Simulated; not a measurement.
Results at the PBE0-D4/def2-TZVP geometry: LUMO energy (PBE0/def2-TZVPP) 0.38 eV; LUMO energy (ωB97M-V/def2-TZVPP) 1.86 eV; size of the dipole moment (PBE/def2-TZVPP) 2.32 D.

Each molecule was computed in one conformer, which needn't be the lowest.

**Question.** Which molecule gave them?
A. `C=C[SiH2]N[SiH2]O`
B. `N[Si@H](F)C[Si@@H](N)F`
C. `N[SiH2]C[Si](N)(F)F`
D. `F[SiH2][SiH](F)F`

**Answer.** C. The others give `F[SiH2][SiH](F)F`: -1.24, 0.55, 1.08; `N[Si@H](F)C[Si@@H](N)F`: 0.66, 2.09, 2.02; `C=C[SiH2]N[SiH2]O`: -0.77, 1.25, 2.01.

Wall time of a run on species here: PBE0-D4/def2-TZVP vibrational analysis, 64 s. It ran on 4 threads of AMD EPYC 7B13. Shared host; development build.
